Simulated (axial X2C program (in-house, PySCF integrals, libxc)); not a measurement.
# Levels of RgS by electron attachment to RgS⁺ (EOM-EA-CCSD)

Calculated with an axial X2C code built on PySCF integrals: two-component X2C with atomic mean-field Coulomb and Gaunt terms, Gaussian nuclei, basis Rg dyall-acv3z, S dyall-av3z with contracted cores.

R = 1.954 Å (0.920 times 2.124 Å, the PBE0 minimum at charge 0 for the lowest determinant).

Levels of RgS obtained by attaching an electron to RgS⁺:

| Ω | binding energy (eV) | above lowest (cm⁻¹) | attached spinor | one-particle weight |
| --- | --- | --- | --- | --- |
| 3/2 | 8.624 | 0 | 50% S pπ, 27% Rg dπ, 9% Rg pπ | 0.94 |
| 1/2 | 7.466 | 9342 | 35% Rg pσ, 15% Rg dσ, 14% S pσ | 0.95 |
| 1/2 | 4.302 | 34865 | 56% Rg pπ, 16% S dπ, 7% S pπ | 0.64 |
| 3/2 | 3.170 | 43994 | 68% Rg pπ, 11% S dπ, 11% S pπ | 0.89 |

This point took 42 s on 1 thread of Arm Neoverse N1 (shared host).

Reference electrons by ω block (each with its −ω partner): 1/2: 35, 3/2: 18, 5/2: 8, 7/2: 2. 16 electrons of RgS⁺ correlated (inner shells frozen), 92 natural virtual spinors (a truncated set); levels can be off by some tenths of an eV. Roots sought by Ω: (1/2: 5, 3/2: 4, 5/2: 2, 7/2: 1); the list ends where they run out and leaves out roots under 60 % one-particle weight. The solver can skip a root, and states that need a further excitation, which the method places far too high, are missing though they may lie low or lowest. T1 of the reference 0.024 (Lee–Taylor). The reference was not checked to be the lowest state of its species. Number of frozen shells: Rg 6 s, 5 p, 3 d, 2 f; S 2 s, 1 p. Left out with split weight: Ω = 1/2 at 4.03 eV (0.16).
